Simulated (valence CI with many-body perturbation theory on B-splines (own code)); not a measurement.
The numbers below are computed, except where a source is named.
# From CI to CI+MBPT in Ac IX

Method: valence CI with perturbative core correlation (CI+MBPT): three valence electrons over a frozen Dirac-Fock core [Xe] 4f14 5d10, radial functions for each j: 8 s, 8 p, 9 d, 9 f, 6 g, 3 h, 2 i, with the one-electron correlation potential Σ1 (screened to all orders), the two-electron term Σ2, the three-electron term Σ3, Breit, model QED; selected single and double excitations, second order for the rest, scaled by the run's own slope (own B-spline code, finite nucleus).

No measured spectrum was set against this ion. As an estimate, levels hold to about 250 cm⁻¹ or 0.2 % of their energy and the worst to 1 %, as in measured heavy ions of charge 2 to 7; those with d or f electrons hold less well. Core correlation moves these levels by up to 16000 cm⁻¹, and in measured spectra 5 to 20 % of such shifts remained as error; rates that hang on mixing are uncertain with them. The list stops below the first excitations out of the core.

Each rung adds one term. CI alone is the Dirac-Coulomb CI over the frozen core; QED comes last and gives the full result, which names the levels. Energies are above (6s^2 6p1/2) J=1/2 on the same rung, in cm⁻¹.

Levels are named by their leading jj configuration (3d3/2^4 stands for four electrons in 3d with j = 3/2), which in mixed levels can hold well under half, so a name can repeat and another be missing. Letters in brackets count levels of one name in rising energy.

| Level | CI alone | + Σ1 | + Σ2 | + Σ3 | + Breit | Full |
| --- | --- | --- | --- | --- | --- | --- |
| (6s^2 6p3/2) J=3/2 | 73203 | 75716 | 76354 | 76375 | 75573 | 75617 |
| (6s 6p1/2^2) J=1/2 | 135015 | 137038 | 140722 | 140593 | 141047 | 140088 |
| (5f5/2 6s^2) J=5/2 | 194367 | 196269 | 188473 | 188367 | 186612 | 186386 |
| (5f7/2 6s^2) J=7/2 | 197960 | 200677 | 193054 | 192939 | 191014 | 190814 |
| (6s 6p1/2 6p3/2) J=3/2 [a] | 187727 | 191879 | 198256 | 198260 | 197969 | 197051 |
| (6s 6p1/2 6p3/2) J=5/2 | 202083 | 206516 | 211029 | 211078 | 210737 | 209833 |
| (6s 6p1/2 6p3/2) J=3/2 [b] | 222264 | 227115 | 227979 | 227956 | 227594 | 226721 |
| (6s 6p1/2 6p3/2) J=1/2 | 235184 | 239690 | 234575 | 234448 | 234185 | 233287 |
| (6s 6p3/2^2) J=5/2 | 266283 | 273407 | 278754 | 278827 | 277688 | 276989 |
| (6s^2 6d3/2) J=3/2 | 280344 | 288440 | 284986 | 285041 | 283975 | 283770 |
| (6s^2 6d5/2) J=5/2 | 297780 | 305760 | 301846 | 302000 | 300784 | 300406 |
| (5f5/2 6s 6p1/2) J=5/2 | 309784 | 313609 | 310924 | 310556 | 309299 | 308179 |
| (6s 6p3/2^2) J=1/2 | 307419 | 314439 | 313460 | 313333 | 312247 | 311399 |
| (6s 6p3/2^2) J=3/2 | 312975 | 319512 | 313950 | 313916 | 312804 | 311921 |
| (5f7/2 6s 6p1/2) J=7/2 [a] | 315081 | 319271 | 316738 | 316480 | 315098 | 313956 |
| (5f7/2 6s 6p1/2) J=7/2 [b] | 321321 | 325399 | 321756 | 321491 | 320118 | 318972 |
| (5f7/2 6s 6p1/2) J=5/2 [a] | 325644 | 330269 | 325983 | 325851 | 324459 | 323383 |
| (5f7/2 6s 6p1/2) J=9/2 | 325389 | 330037 | 326965 | 326818 | 325320 | 324189 |
| (5f5/2 6s 6p1/2) J=3/2 | 327099 | 331809 | 327585 | 327476 | 326164 | 325115 |

How does the ionisation energy move along the ladder, and which term matters most?

CI alone 113.72, + Σ1 115.75, + Σ2 115.33, + Σ3 115.31, + Breit 115.14, + QED 115.15 eV. The largest step is Σ1, 2.04 eV. NIST lists 113.9 ± 2.2 eV (theoretical).

The run behind this took 2.7 min of wall time on one thread of Intel Xeon at 2.3 GHz. The host was shared with other jobs, which can slow a run.
